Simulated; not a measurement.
A set of 12 reactions (group exchange), with CCSD(T)/CBS values in kJ/mol:

| reaction | ΔE |
| --- | --- |
| `[SiH3]S[SiH2]S` + `[Cl][GeH]1[CH2][O]1` → `[SiH3][C@H]1[O][Ge@@H]1[Cl]` + `S[SiH2]S` | 63.1 |
| `CCC(C)CC(C)C` + CH₃SH → `CC(C)CCS` + `CCCC` | -2.4 |
| `O=C[SiH](O)S` + `C#CCO` → `O=C[SiH](O)O` + `C#CCS` | -77.5 |
| `[SiH3]CC1C[SiH2]1` + `[OH][GaH2]` → `[OH][GaH][CH2][SiH3]` + `C1C[SiH2]1` | -55.8 |
| `FCC(Br)I` + CH₄ → `CC(I)CF` + HBr | -24.5 |
| `[F][In]([F])[SeH]` + `[CH3][GaH][F]` → `[CH3][Ga]([F])[SeH]` + `[F][InH][F]` | -10.8 |
| `[F][AlH][CH2][SiH2]S` + `C=CCl` → `C=[CH][AlH][F]` + `S[SiH2]CCl` | 57.5 |
| `OB(Cl)C=S` + `C=CCCl` → `OB(Cl)CCl` + `C=CC=S` | -28.0 |
| `CCCN` + `[CH3][GeH3]` → `NC[CH2][GeH3]` + `CC` | 7.0 |
| `[CH3][Al]([Cl])[GaH2]` + CH₄ → `[CH3][Al]([CH3])[Cl]` + `[GaH3]` | 31.2 |
| `N#CC[SeH]` + `NCF` → `NC(F)[SeH]` + `CC#N` | -6.5 |
| `NB(N)S` + `CCC(C)CC` → `CB(N)N` + `CCC(C)CS` | 52.4 |

Program: an electronic-structure code. Geometries: PBE0-D4/def2-TZVP. ΔE: electronic, gas phase. CCSD(T)/CBS is the MP2 limit (def2-TZVPP, def2-QZVPP) plus CCSD(T) − MP2 in def2-TZVPP, frozen cores. This one scheme is used for every species. Functionals use def2-TZVPP. B3LYP here is the variant with VWN-RPA as its local correlation; programs differ in this. def2 core potentials past Kr. For Br, Ga, Ge, I, In, Se outer-core shells are correlated without core-valence functions, which leaves a few kJ/mol of doubt a bond. Scalar relativity is left out up to krypton. Each species was taken in one conformer, which may not be the lowest. Close contacts that the SMILES don't draw, and that count in the energies: S···Al 2.56 Å in `[F][AlH][CH2][SiH2]S`.

(1) Give the mean, mean absolute and largest difference (level minus CCSD(T)/CBS, kJ/mol) for: PBE-D4, PBE0-D4, B3LYP-D4, ωB97X-V, PBE, r2SCAN, PBE0, B3LYP, MP2/def2-TZVPP, CCSD/def2-TZVPP, HF/def2-QZVPP, SCS-MP2/def2-QZVPP, HF/CBS(def2), MP2/CBS(def2). (An estimate is asked.)

The largest T1 diagnostic in the set is 0.017, for `[F][InH][F]` (customary mark 0.02).

CCSD(T)/CBS is a level of theory with its own doubt, and the functionals carry their triple-zeta basis error, so these figures describe this set and don't rank the functionals.

## Answers

(1) The calculation gave: 
```json
{"level": "PBE-D4", "mean": "2.8", "mean absolute": "6.5", "largest": "18.2"}
{"level": "PBE0-D4", "mean": "2.0", "mean absolute": "5.1", "largest": "13.3"}
{"level": "B3LYP-D4", "mean": "0.2", "mean absolute": "2.8", "largest": "7.4"}
{"level": "ωB97X-V", "mean": "0.5", "mean absolute": "2.9", "largest": "7.4"}
{"level": "PBE", "mean": "1.6", "mean absolute": "5.9", "largest": "17.8"}
{"level": "r2SCAN", "mean": "0.2", "mean absolute": "5.2", "largest": "13.2"}
{"level": "PBE0", "mean": "1.0", "mean absolute": "4.6", "largest": "12.8"}
{"level": "B3LYP", "mean": "-1.7", "mean absolute": "3.7", "largest": "-9.3"}
{"level": "MP2/def2-TZVPP", "mean": "0.3", "mean absolute": "2.7", "largest": "-7.0"}
{"level": "CCSD/def2-TZVPP", "mean": "-0.7", "mean absolute": "2.6", "largest": "-5.3"}
{"level": "HF/def2-QZVPP", "mean": "-3.7", "mean absolute": "6.9", "largest": "-28.5"}
{"level": "SCS-MP2/def2-QZVPP", "mean": "-0.2", "mean absolute": "2.6", "largest": "-5.7"}
{"level": "HF/CBS(def2)", "mean": "-3.7", "mean absolute": "7.0", "largest": "-28.6"}
{"level": "MP2/CBS(def2)", "mean": "0.3", "mean absolute": "2.6", "largest": "5.4"}
```

Wall times of runs on species here (2 to 26 atoms): PBE-D4/def2-TZVPP single point (47 runs), 0.3 to 5.5 s each on 2 to 6 threads, plus one NVIDIA H100 GPU for 4 of the runs; B3LYP-D4/def2-TZVPP single point (47 runs), 0.4 to 14 s each on 2 to 6 threads, plus one NVIDIA H100 GPU for 4 of the runs; wB97X-V/def2-TZVPP single point (47 runs), 0.75 to 17 s each on 2 to 6 threads, plus one NVIDIA H100 GPU for 4 of the runs; MP2/def2-QZVPP single point (36 runs), 3.5 to 55 s each on 2 to 6 threads, plus one NVIDIA H100 GPU for 7 of the runs; PBE0-D4/def2-TZVP relaxation (47 runs), 0.85 s to 1.8 min each on 2 to 6 threads, plus one NVIDIA H100 GPU for 7 of the runs; PBE0-D4/def2-TZVP vibrational analysis (36 runs), 1.7 s to 6 min each on 2 to 4 threads, plus one NVIDIA H100 GPU for 3 of the runs. They ran on various AMD EPYC, Arm Neoverse and Intel Xeon processors (where recorded). Some hosts and some GPUs were shared, so the times are rough. The program was a development build.
